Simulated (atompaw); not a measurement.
Before and after: PAW (atompaw) potential for Am

- Element: Am (Z = 95)
- Generator: atompaw 4.2.0.5
- Type: PAW
- Functional: PBE
- Relativity: scalar-relativistic
- Frozen core: [Xe] 4f14 5d10
- Valence charge: 17
- Reference configuration: 5f6 6s2 6p6 6d0 7s0 7p0 (charge +3)
- Partial waves: 6s (bound): rc 2.55 bohr; 7s (bound, empty): rc 3.00 bohr; 6p (bound): rc 3.00 bohr; 7p (bound, empty): rc 3.00 bohr; 6d (bound, empty): rc 3.00 bohr; 6d channel at 3.6 Ry: rc 3.00 bohr; 5f (bound): rc 3.00 bohr; 5f channel at 2.65 Ry: rc 3.00 bohr
- Local potential: vpsmatchnc scheme with l = 4 at 0.5 Ry, radius 2.30 bohr
- Core correction: smooth core density matched at 2.80 bohr
- Augmentation charge: sinc compensation charge, radius 2.55 bohr; PAW radius 3.00 bohr; waves and projectors: custom rrkj vanderbiltortho

Change: wave 5f channel at 2.65 Ry: rc 3.00 bohr becomes 5f channel at -1.25 Ry: rc 3.00 bohr.

Cutoffs: the cutoffs (Ry, on a coarse ladder) from which the occupation-weighted sum of valence levels, in a spherical-Bessel basis at the reference potential, stays within 10 and 1 mRy of its value at 400 Ry; they do not see the model core or the augmentation charge, which bear on the density cutoff.

Question: What does the change do?

Answer: The potential gets harder (15 Ry and 21 Ry → 15 Ry and 25 Ry); both files keep a bound ghost (p, s).

| quantity | base | changed |
| --- | --- | --- |
| cutoff, loose | 15 Ry | 15 Ry |
| cutoff, tight | 21 Ry | 25 Ry |
| loose cutoff by channel (10 mRy a level) | s 8 Ry, p 8 Ry, f 12 Ry | s 8 Ry, p 8 Ry, f 15 Ry |
| bound ghosts | s, p | s, p |
| s: phases at 3.01 bohr within 0.05 rad from the reference energy up to (Ry; the scan ends near 5) | 0.6 | 0.6 |
| p: phases at 3.01 bohr within 0.05 rad from the reference energy up to (Ry; the scan ends near 5) | 3.5 | 3.5 |
| d: phases at 3.01 bohr within 0.05 rad from the reference energy up to (Ry; the scan ends near 5) | 0.8 | 0.8 |
| f: phases at 3.01 bohr within 0.05 rad from the reference energy up to (Ry; the scan ends near 5) | -0.9 | -0.2 |
| lowest overlap eigenvalue by channel | s 0.32, p 0.67, d 0.73, f 0.83 | s 0.32, p 0.67, d 0.73, f 0.86 |

 A true bound ghost makes a file unfit for plane-wave use even where its test errors are small: the radial tests pick states by their node count and pass the ghost by. The cutoffs see the waves, projectors and local potential, not the compensation charge or the core.

The phases are scanned on a grid, which can step over a narrow ghost, so a range of agreement may be shorter than given.

Run times: of two timed runs behind this, the shorter needed 18 s of wall time and the longer 20 s, on one thread (processor not recorded).
